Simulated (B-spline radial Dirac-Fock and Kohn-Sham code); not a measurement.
Lr⁷³⁺: scattering cross sections and density moments

System: lawrencium as Lr⁷³⁺, 1s2 2s2 2p6 3s2 3p6 3d10 4s2.

Input of the calculation (task.json; shells as n, l, electrons):

```json
{"items": [{
  "Z": 103,
  "q": 73,
  "cfg": [[1, 0, 2], [2, 0, 2], [2, 1, 6], [3, 0, 2], [3, 1, 6], [3, 2, 10], [4, 0, 2]],
  "A": 266,
  "rrms": 5.9465,
  "do": ["scatter"],
  "s": [0.0, 0.05, 0.1, 0.15, 0.2, 0.25, 0.3, 0.35, 0.4, 0.45, 0.5, 0.6, 0.7, 0.8, 0.9, 1.0, 1.1, 1.2, 1.4, 1.6, 1.8, 2.0, 2.5, 3.0, 3.5, 4.0, 5.0, 6.0],
  "pz": [0, 0.1, 0.2, 0.3, 0.4, 0.5, 0.6, 0.8, 1.0, 1.2, 1.4, 1.6, 1.8, 2.0, 2.5, 3.0, 4.0, 5.0, 7.0, 10.0, 15.0, 20.0, 30.0, 40.0, 60.0, 100.0],
  "hv_scatter": [1000, 5000, 10000, 30000, 50000, 100000, 200000, 500000]
}]}
```

Launch: `python xray_run.py task.json out`

Method: Dirac-Fock densities. Computed with a radial finite-basis atomic code.

| Quantity | Value |
| --- | --- |
| Sum of ⟨r⟩ | 3.026 bohr |
| Sum of ⟨r²⟩ | 0.4532 bohr² |
| Sum of ⟨1/r⟩ | 786.29 per bohr |
| Langevin diamagnetic susceptibility | -0.359 × 10⁻⁶ cm³/mol |
| Lamb shielding (α²/3)Σ⟨1/r⟩ | 13960 ppm |

Coherent scattering is the Thomson cross section weighted by f₀², without anomalous dispersion; incoherent scattering is Klein-Nishina weighted by S. The Lamb formula is the non-relativistic shielding expression. Electron correlation is left out. A dash stands where the photon energy is too low for the impulse approximation behind that column.

```
hν (keV)  coherent (b)  incoherent (b)  incoherent per electron (b)
       1         598.3               –                            –
       5         588.1               –                            –
      10         558.2               –                            –
      30         362.3           3.444                        0.115
      50         216.4           5.613                        0.187
     100         83.95           8.310                        0.277
     200         28.10           9.244                        0.308
     500         5.691           7.861                        0.262
```

Incoherent scattering overtakes coherent scattering between 200 and 500 keV.
